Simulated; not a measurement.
Which is lower?

The two ends of one reaction step of CH₉ClSi₂, closed shell (PBE0-D4/def2-TZVP).

A:

| atom | x (Å) | y (Å) | z (Å) |
| --- | --- | --- | --- |
| Si1 | 0.7107 | -1.5543 | -0.2105 |
| Cl2 | 2.6019 | -0.9419 | 0.3346 |
| H3 | 0.8177 | -2.9621 | -0.6652 |
| H4 | 0.2869 | -0.7043 | -1.3510 |
| C5 | -0.4449 | -1.3882 | 1.2324 |
| H6 | 0.6694 | 1.8787 | 0.1645 |
| Si7 | -0.3807 | 2.3242 | -0.7863 |
| H8 | -1.4520 | -1.7005 | 0.9422 |
| H9 | -0.4906 | -0.3524 | 1.5741 |
| H10 | -0.1154 | -2.0137 | 2.0644 |
| H11 | -1.6101 | 1.5180 | -0.5702 |
| H12 | 0.0946 | 2.1386 | -2.1797 |
| H13 | -0.6875 | 3.7578 | -0.5493 |

B:

Si1  (-0.425, -0.812, -0.700)
Cl2  (2.982, 0.349, 1.274)
H3  (0.821, -1.370, -1.294)
H4  (-1.574, -1.301, -1.515)
C5  (-0.614, -1.342, 1.087)
H6  (2.189, 1.131, 0.632)
Si7  (-0.372, 1.519, -0.929)
H8  (-0.671, -2.431, 1.155)
H9  (-1.525, -0.925, 1.522)
H10  (0.238, -1.008, 1.682)
H11  (-1.579, 2.150, -0.328)
H12  (-0.278, 1.926, -2.356)
H13  (0.810, 2.113, -0.230)
(Å)

Basis: def2-TZVPP; cores frozen in the correlated methods. B3LYP uses VWN-RPA correlation.

Which structure is lower at CCSD(T), and by how much? (Judge from chemistry; the value comes from the calculation.)

Computed: A, by 23.28 kcal/mol (electronic energy, against the other). By their contacts, A is a complex of CH₅ClSi ([CH3][SiH2][Cl]) + SiH₄ and B is a complex of CH₈Si₂ ([CH3][SiH2][SiH3]) + HCl.

All methods give the same order:

| method | E(B) − E(A) (kcal/mol) |
| --- | --- |
| SPW92 | 18.54 |
| PBE-D4 | 19.45 |
| BLYP-D4 | 22.22 |
| r2SCAN-D4 | 23.09 |
| B97M-V | 22.77 |
| PBE0-D4 | 21.16 |
| B3LYP-D4 | 23.39 |
| r2SCAN0-D4 | 23.82 |
| BHLYP-D4 | 25.49 |
| CAM-B3LYP-D4 | 24.35 |
| wB97X-V | 23.94 |
| wB97M-V | 25.20 |
| B2PLYP | 24.55 |
| PBE-QIDH | 23.63 |
| RPA on PBE | 23.33 |
| HF | 29.31 |
| MP2 | 25.42 |
| CCSD | 23.94 |
| CCSD(T) | 23.28 |

The T1 diagnostic stays at or below 0.011.

Labels in which every atom is bracketed show which atoms are joined, not bond orders.

For scale, one of the runs: CCSD(T)/def2-TZVPP, 283 basis functions, launched by `dft run in.yaml --threads 8 --pin off --events-out ev --progress --plain --max-ram 19148MiB`. The run took 43 s on 8 CPU threads of an Intel Xeon Platinum 8375C (shared host), with 7.6 GiB of host memory at its peak.
